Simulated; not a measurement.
Reactions of `CB(C)[SiH2]N`.

Program: an electronic-structure code. Geometries: PBE0-D4/def2-TZVP. ΔE: electronic, gas phase. CCSD(T)/CBS adds triple-zeta CCSD(T) − MP2 to the extrapolated MP2 energy (def2 sets, frozen cores). This one scheme is used for every species. Functionals use def2-TZVPP. Elements past krypton have def2 core potentials. For Ge, I outer-core shells are correlated without core-valence functions, which leaves a few kJ/mol of doubt a bond. Scalar relativity is left out up to krypton. Each species was taken in one conformer, which may not be the lowest.

```csv
reaction,HF/CBS(def2) (eV),r2SCAN-D4 (eV)
`CB(C)[SiH2]N` + CH₃NH₂ → `CNB(C)C` + `N[SiH3]`,-1.78,-1.71
`CB(C)[SiH2]N` → `CB(N)C[SiH3]`,-1.27,-1.30
`CB(C)[SiH2]N` + `N[SiH2]CF` → `CB(C)F` + `N[SiH2]C[SiH2]N`,-3.22,-3.24
`CB(C)[SiH2]N` + `SS` → `N[SiH2]SS` + `CBC`,-1.10,-1.05
`CB(C)[SiH2]N` + `F[SiH2]C(F)[SiH3]` → `CB(C)[SiH2]F` + `N[SiH2]C(F)[SiH3]`,-0.13,-0.15
`CB(C)[SiH2]N` + `CC1=CS1` → `N[SiH2]C1=CS1` + `CB(C)C`,-0.99,-0.93
`CB(C)[SiH2]N` → `BCN[SiH2]C`,0.49,0.72
`CB(C)[SiH2]N` + `OC(F)(F)[SiH3]` → `CB(C)[SiH3]` + `N[SiH2]C(O)(F)F`,-0.23,-0.23
`CB(C)[SiH2]N` + `OC(Cl)I` → `COC(Cl)I` + `CB[SiH2]N`,0.80,1.05
`CB(C)[SiH2]N` + `[CH3][GeH]([NH2])[NH2]` → `CB(C)[SiH3]` + `[CH3][Ge]([NH2])([NH2])[NH2]`,0.15,0.13
```

Question: Give the CCSD(T)/CBS values in the same order. (An estimate is asked.)

Answer: the program gave: -1.74, -1.31, -3.26, -1.06, -0.13, -0.96, 0.66, -0.23, 0.97, 0.11 eV.

Largest T1 diagnostic: 0.013, for `OC(F)(F)[SiH3]`.

Wall-clock times of runs on species here (4 to 15 atoms): PBE0-D4/def2-TZVPP single point (26 runs), 0.6 to 8 s each on 2 to 4 threads, plus one NVIDIA H100 GPU for 2 of the runs; PBE0-D4/def2-TZVP vibrational analysis (17 runs), 11 s to 4.4 min each on 2 to 4 threads. They ran on various AMD EPYC, Arm Neoverse and Intel Xeon processors (where recorded). Some hosts and some GPUs were shared, so the times are rough. The program was a development build.
